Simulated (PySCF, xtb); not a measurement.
B(H)3(PH3) (BH₆P), SMILES B.P (of its parts, which are bonded in the computed structure), neutral, multiplicity 1.

GFN2-xTB run with xtb 6.7.1 at its own geometry gives an orbital gap of 5.37 eV and a dipole moment of 3.46 D.

Geometry: B3LYP-D3(BJ)/def2-TZVP. The isomer is the one that the SMILES or the coordinates give; other isomers of the formula were not compared.

Task: What does CAM-B3LYP/def2-TZVPD run with PySCF give? (Estimate from the structure and the level; the computed values follow.)

Result: gap 10.42 eV (levels -10.04 and 0.37 eV), dipole 4.09 D.
